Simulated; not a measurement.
Reactions of FGaH₂, SMILES `[F][GaH2]`.

Program: an electronic-structure code. Geometries: PBE0-D4/def2-TZVP. ΔE: electronic, gas phase. CCSD(T)/CBS is the MP2 limit (def2-TZVPP, def2-QZVPP) plus CCSD(T) − MP2 in def2-TZVPP, frozen cores. This one scheme is used for every species, atoms too. DFT in def2-TZVPP. No spin–orbit coupling; open shells (•) take unrestricted orbitals. Spin–orbit coupling would lower the free atoms: a little for F; clearly for Ga. Bonds to Ga are less sure, by a few kJ/mol each and by 10 to 20 or more in all where they break to atoms, as the def2 sets lack core-valence functions. Scalar relativity is left out up to krypton. Each species was taken in one conformer, which may not be the lowest. Close contacts that the SMILES don't draw, and that count in the energies: Ga···S 2.62 Å in `S[CH2][GaH2]`; Ga···O 2.20 Å in `O[Si](O)(O)[O][GaH2]`.

```json
{"reaction": "`[F][GaH2]` + CH₃OH → `C[O][GaH2]` + H–F", "CCSD(T)/CBS(def2) (kJ/mol)": "26"}
{"reaction": "`[F][GaH2]` → `[F][GaH]`• + H•", "CCSD(T)/CBS(def2) (kJ/mol)": "361"}
{"reaction": "`[F][GaH2]` + PH₃ → `[PH2][GaH2]` + H–F", "CCSD(T)/CBS(def2) (kJ/mol)": "?"}
{"reaction": "`[F][GaH2]` → F• + Ga• + 2 H•", "CCSD(T)/CBS(def2) (kJ/mol)": "1051"}
{"reaction": "`[F][GaH2]` + `FCCCS` → `S[CH2][GaH2]` + `FCCF`", "CCSD(T)/CBS(def2) (kJ/mol)": "148"}
{"reaction": "`[F][GaH2]` + `BN` → `B[NH][GaH2]` + H–F", "CCSD(T)/CBS(def2) (kJ/mol)": "?"}
{"reaction": "`[F][GaH2]` + `CNC` → `C[N](C)[GaH2]` + H–F", "CCSD(T)/CBS(def2) (kJ/mol)": "33"}
{"reaction": "`[F][GaH2]` + `[SiH3]`• → `[F][GaH]`• + SiH₄", "CCSD(T)/CBS(def2) (kJ/mol)": "-46"}
{"reaction": "`[F][GaH2]` + `O[Si](O)(O)O` → `O[Si](O)(O)[O][GaH2]` + H–F", "CCSD(T)/CBS(def2) (kJ/mol)": "?"}
{"reaction": "`[F][GaH2]` → F• + `[GaH2]`•", "CCSD(T)/CBS(def2) (kJ/mol)": "582"}
```

Fill in the missing values. (An estimate is asked.)

Computed: `[F][GaH2]` + PH₃ → `[PH2][GaH2]` + H–F: +44.6 kJ/mol; `[F][GaH2]` + `BN` → `B[NH][GaH2]` + H–F: +49.6 kJ/mol; `[F][GaH2]` + `O[Si](O)(O)O` → `O[Si](O)(O)[O][GaH2]` + H–F: -2.9 kJ/mol.

Largest T1 diagnostic: 0.017, for `[F][GaH]`•.

Wall-clock times of runs on species here (2 to 12 atoms): PBE0-D4/def2-TZVPP single point (19 runs), 0.15 to 14 s each on 2 to 4 threads, plus one NVIDIA H100 GPU for one of the runs; PBE0-D4/def2-TZVP vibrational analysis (18 runs), 1.2 s to 4.1 min each on 2 to 4 threads, plus one NVIDIA H100 GPU for one of the runs. They ran on various AMD EPYC, Arm Neoverse and Intel Xeon processors (where recorded). Some hosts and some GPUs were shared with other jobs. The program was a development build.
